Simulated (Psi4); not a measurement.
The Psi4 input:
```
memory 2 GB

molecule {
1 2
C    -0.66978341    0.08307129    0.00464999
N     0.68771426   -0.10645992   -0.01656633
H    -1.22143766   -0.72376253   -0.47916539
H    -0.95232319    1.07024451   -0.42758532
H    -1.04357184    0.25235697    1.04040653
H     1.10558462   -0.92538143   -0.44685182
H     1.31644869    0.57333417    0.40126043
}

set {
  basis 6-31g*
  reference uks
}

energy('tpss')
print_variables()
```

**Question.** What does this run give for the <S^2>, total energy, number of basis functions, nuclear repulsion energy?

**Answer.** 
* **<S^2>**: 0.754
* **total energy**: -95.5465 Eh
* **number of basis functions**: 40
* **nuclear repulsion energy**: 42.9622 Eh

These values belong to the state on which the SCF converged, which isn't shown to be the lowest.
